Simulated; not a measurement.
Trend from Rf4+ to Hs4+: ionisation energy by Delta-SCF between NIST ground configurations, and size. All-electron calculation, Dirac Kohn-Sham, PBE, spin-unpolarised, spherical densities, point nucleus; open shells are shared between the two j in proportion to 2j + 1. Program: a radial shooting solver on a logarithmic mesh with Libxc functionals.

[
 {"species": "Rf4+", "configuration": "[Rn] 5f14", "IE (eV)": "65.105", "NIST (eV)": "64", "kind": "theory", "-e(HOMO) (eV)": "54.390 (5f7/2)", "outermost": "6p3/2", "<r> outermost (bohr)": "1.49", "r at 0.001 e/bohr^3 (bohr)": "3.07"},
 {"species": "Db4+", "configuration": "[Rn] 5f14 6d1", "IE (eV)": "43.681", "NIST (eV)": "43", "kind": "theory", "-e(HOMO) (eV)": "37.246 (6d5/2)", "outermost": "6d5/2", "<r> outermost (bohr)": "2.00", "r at 0.001 e/bohr^3 (bohr)": "3.28"},
 {"species": "Sg4+", "configuration": "[Rn] 5f14 6d2", "IE (eV)": "45.899", "NIST (eV)": "47.2", "kind": "semi-emp.", "-e(HOMO) (eV)": "39.220 (6d5/2)", "outermost": "6d5/2", "<r> outermost (bohr)": "1.93", "r at 0.001 e/bohr^3 (bohr)": "3.38"},
 {"species": "Bh4+", "configuration": "[Rn] 5f14 6d3", "IE (eV)": "48.095", "NIST (eV)": "49.0", "kind": "semi-emp.", "-e(HOMO) (eV)": "41.167 (6d5/2)", "outermost": "6d5/2", "<r> outermost (bohr)": "1.86", "r at 0.001 e/bohr^3 (bohr)": "3.42"},
 {"species": "Hs4+", "configuration": "[Rn] 5f14 6d4", "IE (eV)": "50.271", "NIST (eV)": "51.2", "kind": "semi-emp.", "-e(HOMO) (eV)": "43.083 (6d5/2)", "outermost": "6d5/2", "<r> outermost (bohr)": "1.80", "r at 0.001 e/bohr^3 (bohr)": "3.43"}
]

Reference values: NIST Atomic Spectra Database (exp. = measured, semi-emp. = semi-empirical, theory = theoretical value adopted there). Spin polarisation and multiplet splitting are left out, so open shells lie too high by an amount that depends on their filling. Sharing an open shell by 2j + 1 raises it above the true ground level by a part of the spin-orbit splitting, which enters the differences from NIST.

Beside tabulated values, note that spin-unpolarised runs miss the spin-polarisation part of the exchange energy of open shells.

Time and hardware: 10 timed runs behind this took 0.24 to 0.27 s of wall time each (median 0.25 s), on one thread (processor not recorded).
